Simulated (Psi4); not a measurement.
Input for Psi4:
```
memory 2 GB

molecule {
0 1
  Si    0.67608037    0.16045277   -0.19402226
  F     1.27301273    1.06613587    0.97433214
  F     0.58966688    1.21085331   -1.39005968
  F     1.94816847   -0.70075307   -0.61439766
  Si   -1.20828917   -1.03820478    0.27523662
  C    -2.60113629    0.13064100    0.81809366
  H    -1.63047287   -1.79308078   -0.91469312
  H    -0.93078235   -2.00842615    1.34557128
  H    -3.50784411   -0.42228593    1.04546964
  H    -2.84341315    0.85112014    0.04041515
  H    -2.32737934    0.69122999    1.70880114
}

set basis sto-3g

energy('pbe')
print_variables()
```

### Question
Estimate the dipole moment that Psi4 with PBE/STO-3G returns for this input.

### Answer
1.31 D

### Question
What is the computed nuclear repulsion energy (PBE/STO-3G)?

### Answer
399.1833 Eh

### Question
Give the total energy at the level PBE/STO-3G.

### Answer
-907.4984 Eh
